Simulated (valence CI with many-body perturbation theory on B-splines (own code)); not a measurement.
**Level structure of Db65+**

Level of theory: configuration interaction combined with many-body perturbation theory (CI+MBPT): four valence electrons over a frozen Dirac-Fock core [Kr], radial functions for each j: 7 s, 7 p, 8 d, 6 f, 4 g, 1 h, with the one-electron correlation potential Σ1, the two-electron term Σ2, the three-electron term Σ3, Breit, model QED; selected CI, second order for the rest, scaled by the run's own slope (own B-spline code, finite nucleus).

The last digits are not significant, and no measured levels were compared; by estimate large intervals hold to a few tenths of a per cent, small ones and those within an open d or f shell to about a per cent. The list stops below the first excitations out of the core. Only levels of the ground parity were solved; by the run's estimate the other parity begins above the list, which can be wrong where configurations are misplaced.

Levels 1 to 9 of 9, with energies above the lowest level, (4d3/2^4) J=0. "Leading %" is the weight of the configuration and term that name the level; weights of strongly mixed levels are sums over their largest components and can fall short, so below about 35 % the name and the second component can differ from the true leading terms, or belong to a minority configuration. In the jj column 3d3/2^4 stands for four electrons in 3d with j = 3/2. Lifetimes count E1, E2, E3, M1 and M2 decay at the calculated energies, and are blank where another channel may lead or the interval is too uncertain; long ones can be off by a factor of two.

```json
{"No.": "1", "Configuration": "4d4", "Term": "3P", "J": "0", "E (cm⁻¹)": "0", "Leading %": "62", "Leading jj": "4d3/2^4 (100 %)", "Second component": "22 % 4d4 5D", "Lifetime": ""}
{"No.": "2", "Configuration": "4d4", "Term": "5D", "J": "1", "E (cm⁻¹)": "876010", "Leading %": "52", "Leading jj": "4d3/2^3 4d5/2 (100 %)", "Second component": "48 % 4d4 3P", "Lifetime": "65.9 ns"}
{"No.": "3", "Configuration": "4d4", "Term": "1G", "J": "4", "E (cm⁻¹)": "940920", "Leading %": "27", "Leading jj": "4d3/2^3 4d5/2 (100 %)", "Second component": "27 % 4d4 3F", "Lifetime": ""}
{"No.": "4", "Configuration": "4d4", "Term": "1D", "J": "2", "E (cm⁻¹)": "961250", "Leading %": "22", "Leading jj": "4d3/2^3 4d5/2 (99 %)", "Second component": "22 % 4d4 5D", "Lifetime": "27.6 μs"}
{"No.": "5", "Configuration": "4d4", "Term": "3F", "J": "3", "E (cm⁻¹)": "975570", "Leading %": "32", "Leading jj": "4d3/2^3 4d5/2 (99 %)", "Second component": "20 % 4d4 3G", "Lifetime": ""}
{"No.": "6", "Configuration": "4d4", "Term": "5D", "J": "2", "E (cm⁻¹)": "1793500", "Leading %": "62", "Leading jj": "4d3/2^2 4d5/2^2 (99 %)", "Second component": "15 % 4d4 3P", "Lifetime": "40.9 ns"}
{"No.": "7", "Configuration": "4d4", "Term": "5D", "J": "0", "E (cm⁻¹)": "1798100", "Leading %": "68", "Leading jj": "4d3/2^2 4d5/2^2 (100 %)", "Second component": "25 % 4d4 1S", "Lifetime": "32.0 ns"}
{"No.": "8", "Configuration": "4d4", "Term": "3H", "J": "4", "E (cm⁻¹)": "1816400", "Leading %": "41", "Leading jj": "4d3/2^2 4d5/2^2 (100 %)", "Second component": "30 % 4d4 5D", "Lifetime": "65.8 ns"}
{"No.": "9", "Configuration": "4d4", "Term": "5D", "J": "3", "E (cm⁻¹)": "1824400", "Leading %": "46", "Leading jj": "4d3/2^2 4d5/2^2 (99 %)", "Second component": "25 % 4d4 3G", "Lifetime": "66.0 ns"}
```

The ionisation energy to 4d3 2D_3/2 of the next ion comes out as 4621.3 eV (NIST: 4620 ± 30 eV (theoretical)). All 9 levels together are meant to be complete up to 1837400 cm⁻¹.

The calculation behind this took 37 s of wall time on one thread of Arm Neoverse V2. The host was shared with other jobs.
